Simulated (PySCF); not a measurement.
## What moves σ(Si)?

GIAO PBE0/pcSseg-1 on GFN2-xTB geometries (PySCF, gas phase, non-relativistic):

```tsv
SMILES	IAO charge (e) of Si	σ(Si) (ppm)
C[Si](N)(N)C1CC1	1.275	355.4
CC1(S[Si](C)(N)N)CC1	1.179	347.2
CSC1([Si](C)(N)N)CC1	1.260	359.2
CC1(N[Si](C)(N)N)CC1	1.339	373.6
CC1([Si](C)(N)N)CC1	1.266	353.5
```

Question: Fit σ(Si) as a line in the IAO charge of Si. How well does it hold?

Answer: σ = 158.8 + 157.4 x, with x in e; correlation +0.91, rms deviation 3.6 ppm, largest 4.6 ppm at `CC1([Si](C)(N)N)CC1`. A charge says how many electrons sit at the atom, not how easily they circulate, so such a line holds only within like compounds.

Question: A further member, `C[Si@]1(N)NCC12CC2`, has x = 1.242. What does the line predict, and what does the calculation give?

Answer: The line gives 354.3 ppm; the calculation 353.4 ppm, a difference of -0.9 ppm, within the usual scatter of the fit.

Cost: 6 timed runs behind this (PBE0/pcSseg-1 NMR shielding; inputs of 19 to 24 atoms) took 57 s to 1.7 min of wall time each (median 72 s), on one thread of Arm Neoverse N1 or Arm Neoverse V2. The hosts were shared with other jobs, which can slow a run.
